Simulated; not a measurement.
W(CH)F3 (CHF₃W), 6 atoms. Hardware: 4 threads of INTEL XEON PLATINUM 8581C on a shared host.

In the def2 sets W takes a core potential; there is no spin–orbit coupling. Correlated methods freeze 4 core orbitals; core or outer-core shells of W are correlated, in sets that lack core-valence functions.

How many basis functions does each of these runs have, and roughly what does it cost? PBE0-D4/def2-TZVP, charge 1 doublet at the geometry of the charge 0 singlet, energy, from earlier orbitals; r2SCAN-D4/def2-TZVP, charge 1 doublet at the geometry of the charge 0 singlet, energy, from earlier orbitals; PBE-QIDH/def2-TZVP, charge 0 singlet, energy, from earlier orbitals; CCSD(T)/def2-TZVPP, charge 0 singlet, energy, from earlier orbitals; r2SCAN-D4/def2-TZVPD, charge 0 singlet, energy, from earlier orbitals; r2SCAN-D4/def2-TZVP, charge 0 singlet, energy and forces, from earlier orbitals; PBE0-D4/def2-SVP, charge 1 doublet at the geometry of the charge 0 singlet, energy with a search over starts; PBE0-D4/def2-SVP, charge 0 singlet, energy with a search over starts; r2SCAN-D4/def2-SVP, charge 0 singlet, relaxation, 7 steps; PBE-D4/def2-TZVP, charge 0 triplet at the geometry of the charge 0 singlet, energy, from earlier orbitals; ωB97M-V/def2-TZVP, charge 0 singlet, energy, from earlier orbitals; r2SCANh-D4/def2-TZVP, charge 0 singlet, energy, from earlier orbitals.

Other jobs shared the machine, so times can vary by a factor of up to 3. A dash marks memory too small to be measured apart from the calling script's.

```json
{"run": "PBE0-D4/def2-SVP, charge 0 singlet, energy with a search over starts", "functions": "93", "fitting or Cholesky vectors": "1007", "wall time": "0.65 s", "peak host memory (GiB)": "–"}
{"run": "r2SCANh-D4/def2-TZVP, charge 0 singlet, energy, from earlier orbitals", "functions": "170", "fitting or Cholesky vectors": "1016", "wall time": "1.4 s", "peak host memory (GiB)": "–"}
{"run": "r2SCAN-D4/def2-TZVP, charge 0 singlet, energy and forces, from earlier orbitals", "functions": "170", "fitting or Cholesky vectors": "1016", "wall time": "1.4 s", "peak host memory (GiB)": "–"}
{"run": "r2SCAN-D4/def2-TZVPD, charge 0 singlet, energy, from earlier orbitals", "functions": "209", "fitting or Cholesky vectors": "1162", "wall time": "1.6 s", "peak host memory (GiB)": "–"}
{"run": "PBE-QIDH/def2-TZVP, charge 0 singlet, energy, from earlier orbitals", "functions": "170", "fitting or Cholesky vectors": "1242", "wall time": "1.8 s", "peak host memory (GiB)": "–"}
{"run": "ωB97M-V/def2-TZVP, charge 0 singlet, energy, from earlier orbitals", "functions": "170", "fitting or Cholesky vectors": "1060", "wall time": "2.7 s", "peak host memory (GiB)": "–"}
{"run": "PBE-D4/def2-TZVP, charge 0 triplet at the geometry of the charge 0 singlet, energy, from earlier orbitals", "functions": "170", "fitting or Cholesky vectors": "1016", "wall time": "2.7 s", "peak host memory (GiB)": "–"}
{"run": "r2SCAN-D4/def2-SVP, charge 0 singlet, relaxation, 7 steps", "functions": "93", "fitting or Cholesky vectors": "967", "wall time": "7.5 s", "peak host memory (GiB)": "–"}
{"run": "r2SCAN-D4/def2-TZVP, charge 1 doublet at the geometry of the charge 0 singlet, energy, from earlier orbitals", "functions": "170", "fitting or Cholesky vectors": "1016", "wall time": "10 s", "peak host memory (GiB)": "–"}
{"run": "PBE0-D4/def2-TZVP, charge 1 doublet at the geometry of the charge 0 singlet, energy, from earlier orbitals", "functions": "170", "fitting or Cholesky vectors": "1092", "wall time": "14 s", "peak host memory (GiB)": "0.67"}
{"run": "PBE0-D4/def2-SVP, charge 1 doublet at the geometry of the charge 0 singlet, energy with a search over starts", "functions": "93", "fitting or Cholesky vectors": "894", "wall time": "17 s", "peak host memory (GiB)": "–"}
{"run": "CCSD(T)/def2-TZVPP, charge 0 singlet, energy, from earlier orbitals", "functions": "194", "fitting or Cholesky vectors": "1279", "wall time": "51 s", "peak host memory (GiB)": "2.9"}
```

Hardware for the timed runs behind this: 4 threads of Intel Xeon Platinum 8581C. The machines were shared with other jobs. The program was a development build.
